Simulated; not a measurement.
Reactions of C3H8Cl3NSn (`CC(C)[NH][Sn]([Cl])([Cl])[Cl]`).

Program: an electronic-structure code. Geometries: PBE0-D4/def2-TZVP. ΔE: electronic, gas phase. CCSD(T)/CBS is the MP2 limit (def2-TZVPP, def2-QZVPP) plus CCSD(T) − MP2 in def2-TZVPP, frozen cores. This one scheme is used for every species. Functionals use def2-TZVPP. def2 core potentials past Kr. For Ge, Hf, In, Sn, Zr outer-core shells are correlated without core-valence functions, which leaves a few kJ/mol of doubt a bond. Scalar relativity is left out up to krypton. Each species was taken in one conformer, which may not be the lowest.

```json
{"reaction": "`CC(C)[NH][Sn]([Cl])([Cl])[Cl]` + `F[C](F)(F)[Ge]([Cl])([Cl])[Cl]` → `F[C](F)(F)[Sn]([Cl])([Cl])[Cl]` + `CC(C)[NH][Ge]([Cl])([Cl])[Cl]`", "HF/CBS(def2) (kJ/mol)": "-14", "ωB97M-V (kJ/mol)": "-8", "CCSD(T)/CBS(def2) (kJ/mol)": "-6"}
{"reaction": "`CC(C)[NH][Sn]([Cl])([Cl])[Cl]` + `[OH][InH][F]` → `CC(C)[O][InH][F]` + `[NH2][Sn]([Cl])([Cl])[Cl]`", "HF/CBS(def2) (kJ/mol)": "2", "ωB97M-V (kJ/mol)": "14", "CCSD(T)/CBS(def2) (kJ/mol)": "16"}
{"reaction": "`CC(C)[NH][Sn]([Cl])([Cl])[Cl]` + `CC(C)[NH][Hf]([Cl])([Cl])[NH]C(C)C` → `CC(C)[NH][Sn]([Cl])([Cl])[NH]C(C)C` + `CC(C)[NH][Hf]([Cl])([Cl])[Cl]`", "HF/CBS(def2) (kJ/mol)": "-21", "ωB97M-V (kJ/mol)": "-21", "CCSD(T)/CBS(def2) (kJ/mol)": "-25"}
{"reaction": "`CC(C)[NH][Sn]([Cl])([Cl])[Cl]` + H₂ → `[Cl][SnH]([Cl])[Cl]` + `CC(C)N`", "HF/CBS(def2) (kJ/mol)": "-47", "ωB97M-V (kJ/mol)": "-12", "CCSD(T)/CBS(def2) (kJ/mol)": "0"}
{"reaction": "`CC(C)[NH][Sn]([Cl])([Cl])[Cl]` + `CC(C)(C)[NH][Zr]([F])([F])[F]` → `CC(C)(C)[NH][Sn]([Cl])([Cl])[Cl]` + `CC(C)[NH][Zr]([F])([F])[F]`", "HF/CBS(def2) (kJ/mol)": "3", "ωB97M-V (kJ/mol)": "0", "CCSD(T)/CBS(def2) (kJ/mol)": "0"}
{"reaction": "`CC(C)[NH][Sn]([Cl])([Cl])[Cl]` + `O[Si](O)(O)O` → `O[Si](O)(O)[O][Sn]([Cl])([Cl])[Cl]` + `CC(C)N`", "HF/CBS(def2) (kJ/mol)": "-44", "ωB97M-V (kJ/mol)": "-27", "CCSD(T)/CBS(def2) (kJ/mol)": "-24"}
{"reaction": "`CC(C)[NH][Sn]([Cl])([Cl])[Cl]` + `CCNC` → `CC[N](C)[Sn]([Cl])([Cl])[Cl]` + `CC(C)N`", "HF/CBS(def2) (kJ/mol)": "15", "ωB97M-V (kJ/mol)": "4", "CCSD(T)/CBS(def2) (kJ/mol)": "2"}
```

Largest T1 diagnostic: 0.017, for `[OH][InH][F]`.

Wall times of runs on species here (2 to 27 atoms): PBE0-D4/def2-TZVPP single point (20 runs), 0.05 to 13 s each on 2 to 11 threads, plus one NVIDIA H100 GPU for 13 of the runs; CCSD(T)/def2-QZVPP single point (3 runs), 0.15 to 34 s each on 2 threads, plus one NVIDIA H100 GPU for 2 of the runs; CCSD(T)/def2-TZVPP single point (20 runs), 0.1 s to 2 min each on 2 to 11 threads, plus one NVIDIA H100 GPU for 16 of the runs; PBE0-D4/def2-TZVP vibrational analysis (13 runs), 0.15 s to 8.9 min each on 2 to 5 threads, plus one NVIDIA H100 GPU for 7 of the runs. They ran on AMD EPYC 7R13 or Arm Neoverse V2 (where recorded). Some hosts and some GPUs were shared, and the program was a development build.
